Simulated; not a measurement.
Reactions of CH₈OSi₂ (`OC[SiH2][SiH3]`).

Isolated molecules relaxed with PBE0-D4/def2-TZVP; ΔE leaves out vibrations. CCSD(T)/CBS is the MP2 limit (def2-TZVPP, def2-QZVPP) plus CCSD(T) − MP2 in def2-TZVPP, frozen cores. This one scheme is used for every species. DFT in def2-TZVPP. def2 core potentials past Kr. For Se, Sn outer-core shells are correlated without core-valence functions, which leaves a few kJ/mol of doubt a bond. Scalar relativity is left out up to krypton. Each species was taken in one conformer, which may not be the lowest.

| reaction | PBE0-D4 (kJ/mol) | r2SCAN-D4 (kJ/mol) |
| --- | --- | --- |
| `OC[SiH2][SiH3]` + `FCN[SiH2]F` → `OC[SiH2]F` + `F[SiH2]NC[SiH3]` | -146 | -154 |
| `OC[SiH2][SiH3]` + `C#COC=O` → `O=CO[SiH2]CO` + `C#C[SiH3]` | -215 | -228 |
| `OC[SiH2][SiH3]` + `C[SiH]1[CH2][AlH]1` → `[SiH3][SiH2][SiH]1[CH2][AlH]1` + `CCO` | -23 | -18 |
| `OC[SiH2][SiH3]` + `FC(F)(F)[SeH]` → `OC[SiH2][SeH]` + `FC(F)(F)[SiH3]` | -85 | -86 |
| `OC[SiH2][SiH3]` + `CCB(N)S` → `NB(S)[SiH2][SiH3]` + `CCCO` | 10 | 14 |
| `OC[SiH2][SiH3]` + `O[SiH2][SnH2][Cl]` → `OC[SiH2]Cl` + `O[SiH2][SnH2][SiH3]` | -29 | -28 |
| `OC[SiH2][SiH3]` + `[OH][Al]([O][SiH3])[O][SiH3]` → `OC[SiH2][SiH2]O` + `[SiH3][O][AlH][O][SiH3]` | 54 | 59 |
| `OC[SiH2][SiH3]` + `O=CO` → `O=CO[SiH2]CO` + SiH₄ | -68 | -78 |
| `OC[SiH2][SiH3]` + `O[SiH2]O[SiH2]S` → `[SiH3][SiH2]O[SiH2]S` + `OC[SiH2]O` | 29 | 30 |
| `OC[SiH2][SiH3]` + `O[SiH3]` → `[SiH3]O[SiH2][SiH3]` + CH₃OH | -108 | -113 |

Problem. Give the CCSD(T)/CBS values in the same order. (Estimate.)

Solution. Computed: -168, -249, -17, -98, 13, -33, 55, -89, 29, -118 kJ/mol.

Largest T1 diagnostic: 0.016, for `O=CO`.

Wall-clock times of runs on species here (5 to 14 atoms): PBE0-D4/def2-TZVPP single point (30 runs), 0.45 to 6.5 s each; PBE0-D4/def2-TZVP vibrational analysis (20 runs), 9 s to 5.7 min each. They ran on 2 to 8 threads of various AMD EPYC, Arm Neoverse and Intel Xeon processors (where recorded). Some hosts were shared, so the times are rough. The program was a development build.
